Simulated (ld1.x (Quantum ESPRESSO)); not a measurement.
## Plane-wave convergence, ultrasoft potential for Be

Be, ultrasoft, made with ld1.x (Quantum ESPRESSO) 7.5 (PBEsol, scalar-relativistic). Core none, reference 1s2 2s1.75 2p0 (charge +0.25). Waves: 1s (bound): rcut 0.75, rcutus 0.80 bohr; 2s (bound): rcut 0.75, rcutus 0.80 bohr; 2p (bound, empty): rcut 3.50, rcutus 3.90 bohr; 2p channel at 1.25 Ry: rcut 3.50, rcutus 3.90 bohr. Local part: all-electron potential smoothed inside 0.65 bohr (lloc = -1). Core correction: none. Augmentation charge: PSQ, radius 0.60 bohr.

The pseudo-atom Hamiltonian at the reference potential is diagonalised in spherical Bessel functions j_l(qr) that vanish at 20 bohr, with q² up to the cutoff. All-electron valence levels (Ry): 1s -7.9394, 2s -0.5458, 2p -0.2728.

Problem. How do the lowest levels (Ry) of each channel move with the cutoff, and are there ghosts?

Solution.

```
cutoff (Ry)     s #1     s #2     s #3     p #1    d #1    f #1  Σ f·Δε (mRy)
          8  -5.4001  -0.3386  -0.0263  -0.2728  0.0206  0.0764        5441.3
         12  -6.4038  -0.3925  -0.0331  -0.2728  0.0206  0.0764        3339.5
         21  -7.3839  -0.4487  -0.0398  -0.2728  0.0206  0.0764        1280.8
         30  -7.6923  -0.4707  -0.0423  -0.2728  0.0206  0.0764         625.6
         40  -7.8541  -0.4876  -0.0443  -0.2728  0.0206  0.0764         272.5
         50  -7.9077  -0.4983  -0.0455  -0.2728  0.0206  0.0764         146.6
         70  -7.9349  -0.5142  -0.0474  -0.2728  0.0206  0.0764          64.3
         90  -7.9387  -0.5288  -0.0491  -0.2728  0.0206  0.0764          31.2
        110  -7.9389  -0.5390  -0.0504  -0.2728  0.0206  0.0764          13.0
        160  -7.9393  -0.5456  -0.0512  -0.2728  0.0206  0.0764           0.6
        200  -7.9394  -0.5457  -0.0512  -0.2728  0.0206  0.0764           0.4
        400  -7.9394  -0.5458  -0.0512  -0.2728  0.0206  0.0764           0.0
```

Result: no extra level below or beside the all-electron valence levels (s, p, d, f tested); 10 mRy is reached at 120 Ry and 1 mRy at 160 Ry.

Test run stopped at test 4 of 7 (negative rho).

Timing: the calculation behind this needed 0.6 s of wall time on one thread (processor not recorded).
